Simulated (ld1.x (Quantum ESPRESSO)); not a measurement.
LDA (PZ) ultrasoft dataset for silicon, non-relativistic all-electron reference.

The input file (ld1.x (Quantum ESPRESSO) 7.5):

```
&input
   title='Si', zed=14., rel=0, dft='PZ', iswitch=3,
   config='[Ne] 3s1.75 3p2.25 3d-2',
   nld=3, rlderiv=2.15, eminld=-3.0, emaxld=5.0, deld=0.02
 /
 &inputp
   pseudotype=3, tm=.true., lloc=-2, rcloc=1.90,
   nlcc=.false.,
   which_augfun='PSQ', rmatch_augfun_nc=.true.,
   file_pseudopw='Si.UPF', file_wfcaegen='ae.wfc', file_wfcncgen='nc.wfc', file_beta='beta', file_chi='chi', file_wfcusgen='us.wfc'
 /
6
3S  1  0   1.75   0.00  1.05  1.45  0.0
3S  1  0   0.00  -0.15  1.05  1.45  0.0
3P  2  1   2.25   0.00  1.45  1.95  0.0
3P  2  1   0.00   1.35  1.45  1.95  0.0
3D  3  2  -2.00  -0.05  1.50  1.85  0.0
3D  3  2  -2.00   2.10  1.50  1.85  0.0
 &test
   configts(1)='3s1.75 3p2.25'
 /
```

Command:

```bash
ld1.x < Si.in > Si.out
```

Resulting log (shortened: banner, matrices, multipoles, cross overlaps and the repeated all-electron block are left out):

```
Program LD1 v.7.5
     --------------------------- All-electron run ----------------------------

     Si

     atomic number is 14.00
     dft =PZ   lsd =0 sic =0 latt =0  beta=0.20 tr2=1.0E-14
     Exchange-correlation= PZ
                           (   1   1   0   0   0   0   0)
     mesh =1141 r(mesh) = 100.57892 a.u. xmin = -7.00 dx = 0.01250
     1 Ry =  13.60569312 eV

     n l     nl                  e(Ry)          e(Ha)          e(eV)
     1 0     1S 1( 2.00)      -130.3999       -65.2000     -1774.1813
     2 0     2S 1( 2.00)       -10.1790        -5.0895      -138.4925
     2 1     2P 1( 6.00)        -7.0586        -3.5293       -96.0371
     3 0     3S 1( 1.75)        -0.8110        -0.4055       -11.0338
     3 1     3P 1( 2.25)        -0.3180        -0.1590        -4.3271

     final scf error:  5.7E-15 reached in  24 iterations

     Etot =    -576.261134 Ry,    -288.130567 Ha,   -7840.432149 eV

     Ekin =     574.855120 Ry,     287.427560 Ha,    7821.302355 eV
     Encl =   -1375.218561 Ry,    -687.609280 Ha,  -18710.801712 eV
     Eh   =     263.171300 Ry,     131.585650 Ha,    3580.627940 eV
     Exc  =     -39.068993 Ry,     -19.534497 Ha,    -531.560732 eV

     normalization and overlap integrals

     s(1S/1S) =  1.000000  <r> =   0.1120  <r2> =    0.0169  r(max) =   0.0732
     s(2S/2S) =  1.000000  <r> =   0.5725  <r2> =    0.3919  r(max) =   0.4600
     s(2P/2P) =  1.000000  <r> =   0.5391  <r2> =    0.3671  r(max) =   0.3861
     s(3S/3S) =  1.000000  <r> =   2.1550  <r2> =    5.4223  r(max) =   1.7744
     s(3P/3P) =  1.000000  <r> =   2.7683  <r2> =    9.2258  r(max) =   2.1403

     ------------------------ End of All-electron run ------------------------

     --------------------- Generating US pseudopotential ---------------------

      Generating local potential from pseudized AE potential:
      Matching radius rcloc =   1.9000
      Enforcing V''(0)=0 (lloc=-2)

      Local pseudo, rcloc= 1.889 Estimated cut-off energy=     8.48 Ry
      Wfc-us  3S rcutus= 1.435  Estimated cut-off energy=    20.02 Ry
      Wfc-us  3S rcutus= 1.435  Estimated cut-off energy=    20.80 Ry
      Wfc-us  3P rcutus= 1.937  Estimated cut-off energy=    19.66 Ry
      Wfc-us  3P rcutus= 1.937  Estimated cut-off energy=    23.31 Ry
      Wfc-us  3D rcutus= 1.842  Estimated cut-off energy=    30.93 Ry
      Wfc-us  3D rcutus= 1.842  Estimated cut-off energy=    34.98 Ry

     Q pseudized with Bessel functions
     Expected ecutrho=     290.2779 due to l1=  0   l2=  2

     ------------------- End of pseudopotential generation -------------------

     Computing logarithmic derivative in   2.15375
     Computing logarithmic derivative in   2.15375
     Computing the partial wave expansion
     R is outside the sphere for l=    0 j= 0.00
     R is outside the sphere for l=    0 j= 0.00
     R is outside the sphere for l=    1 j= 0.00
     R is outside the sphere for l=    1 j= 0.00
     R is outside the sphere for l=    2 j= 0.00
     R is outside the sphere for l=    2 j= 0.00

     ---------------------- Testing the pseudopotential ----------------------

     Si

     atomic number is 14.00   valence charge is  4.00
     dft =PZ   lsd =0 sic =0 latt =0  beta=0.20 tr2=1.0E-14
     mesh =1141 r(mesh) = 100.57892 xmin = -7.00 dx = 0.01250

     n l     nl             e AE (Ry)        e PS (Ry)    De AE-PS (Ry)
     1 0     3S   1( 1.75)       -0.81097       -0.81097        0.00000
     2 1     3P   1( 2.25)       -0.31804       -0.31804        0.00000

     eps = 4.4E-25  iter =  1

     Etot =    -576.261134 Ry,    -288.130567 Ha,   -7840.432149 eV
     Etotps =    -7.378217 Ry,      -3.689108 Ha,    -100.385755 eV

     Ekin =       2.866477 Ry,       1.433238 Ha,      39.000406 eV
     Encl =     -14.722429 Ry,      -7.361214 Ha,    -200.308847 eV
     Ehrt =       5.827512 Ry,       2.913756 Ha,      79.287333 eV
     Ecxc =      -1.928292 Ry,      -0.964146 Ha,     -26.235748 eV
     Epseu=       0.578515 Ry,       0.289258 Ha,       7.871101 eV

     ---------------------- End of pseudopotential test ----------------------
```

Note: ghost state, extra bound levels that the all-electron valence spectrum of the same l lacks: s at -30.8 eV. A true bound ghost makes a file unfit for plane-wave use.

Generation and configuration tests took about 0.99 s on one core of a shared server CPU.
